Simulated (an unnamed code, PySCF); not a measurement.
This unnamed-code input computes a CCSD(T)/cc-pVDZ energy:

Unnamed-code input:
```yaml
crystal:
  periodic: [false, false, false]
  atoms:
    - {symbol: C, position_ang: [1.56741911, 0.19226190, -0.24238186]}
    - {symbol: C, position_ang: [0.25541148, 0.08046390, 0.08999925]}
    - {symbol: C, position_ang: [-0.91196046, 0.43794183, 0.72246319]}
    - {symbol: C, position_ang: [-0.97167878, -0.65593163, -0.33290280]}
    - {symbol: H, position_ang: [2.04624097, -0.53299267, -0.89217095]}
    - {symbol: H, position_ang: [2.19702805, 0.97552997, 0.17314871]}
    - {symbol: H, position_ang: [-1.42213992, 1.39605464, 0.69285021]}
    - {symbol: H, position_ang: [-1.16542224, -1.69042698, -0.02450359]}
    - {symbol: H, position_ang: [-1.29085491, -0.47658087, -1.37239106]}
basis:
  gaussian:
    orbitals: cc-pVDZ
total_charge: -1
magnetization: {spin_polarized: false}
correlation: {method: ccsd_t, electrons: outside_noble_gas}
```

### Question
Write the same calculation for PySCF and say what it gives.

### Answer

```python
from pyscf import gto, scf, mp, cc as ccmod

mol = gto.M(
    atom='''
    C     1.56741911    0.19226190   -0.24238186
    C     0.25541148    0.08046390    0.08999925
    C    -0.91196046    0.43794183    0.72246319
    C    -0.97167878   -0.65593163   -0.33290280
    H     2.04624097   -0.53299267   -0.89217095
    H     2.19702805    0.97552997    0.17314871
    H    -1.42213992    1.39605464    0.69285021
    H    -1.16542224   -1.69042698   -0.02450359
    H    -1.29085491   -0.47658087   -1.37239106
    ''',
    basis='cc-pvdz',
    charge=-1,
    spin=0,
    verbose=4,
)

mf = scf.RHF(mol)
mf.conv_tol = 1e-10
mf.max_cycle = 100
mf.kernel()
mp2 = mp.MP2(mf, frozen=4).run()
cc = ccmod.CCSD(mf, frozen=4)
cc.max_cycle = 100
cc.kernel()
et = cc.ccsd_t()
print(f'E(CCSD(T)) = {cc.e_tot + et:.9f}')
```
It gives -154.84746 Eh, and the unnamed code -154.84746 Eh, a difference of 0.00 mEh, from the treatment of integrals.
